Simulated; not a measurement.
Trend from Tl3+ to U3+: ionisation energy by Delta-SCF between NIST ground configurations, and size. All-electron calculation, scalar-relativistic Kohn-Sham, r2SCAN, spin-unpolarised, spherical densities, finite nucleus; meta-GGA in the generalised Kohn-Sham scheme; Fermi nuclear charge, rms radius of each element as measured or else 0.836 A^(1/3) + 0.57 fm. Program: a radial shooting solver on a logarithmic mesh with Libxc functionals.

species,configuration,IE (eV),NIST (eV),kind,outermost,<r> outermost (bohr),r at 0.001 e/bohr^3 (bohr)
Tl3+,[Xe] 4f14 5d10,52.173,51.14,exp.,5d,1.33,3.18
Pb3+,[Xe] 4f14 5d10 6s1,42.202,42.333,exp.,6s,2.08,3.37
Bi3+,[Hg],45.337,45.4,exp.,6s,2.01,3.45
Po3+,[Hg] 6p1,34.243,36,theory,6p,2.35,3.67
At3+,[Hg] 6p2,37.051,39.650,semi-emp.,6p,2.25,3.76
Rn3+,[Hg] 6p3,39.703,37,theory,6p,2.15,3.77
Fr3+,[Hg] 6p4,42.266,39,theory,6p,2.07,3.75
Ra3+,[Hg] 6p5,44.776,41,theory,6p,1.99,3.72
Ac3+,[Rn],47.253,45,semi-emp.,6p,1.92,3.68
Th3+,[Rn] 5f1,28.584,28.65,exp.,6p,1.87,3.66
Pa3+,[Rn] 5f2,30.428,30.9,semi-emp.,6p,1.82,3.62
U3+,[Rn] 5f3,32.140,37,exp.,6p,1.78,3.59

Reference values: NIST Atomic Spectra Database (exp. = measured, semi-emp. = semi-empirical, theory = theoretical value adopted there). Spin polarisation and multiplet splitting are left out, so open shells lie too high by an amount that depends on their filling. Spin-orbit splitting is averaged out at the scalar-relativistic level.

Beside tabulated values, note that spin-unpolarised runs miss the spin-polarisation part of the exchange energy of open shells, and scalar-relativistic runs lack spin-orbit coupling.

Run times: 24 timed runs behind this took 0.09 to 0.12 s of wall time each (median 0.1 s), on one thread (processor not recorded).
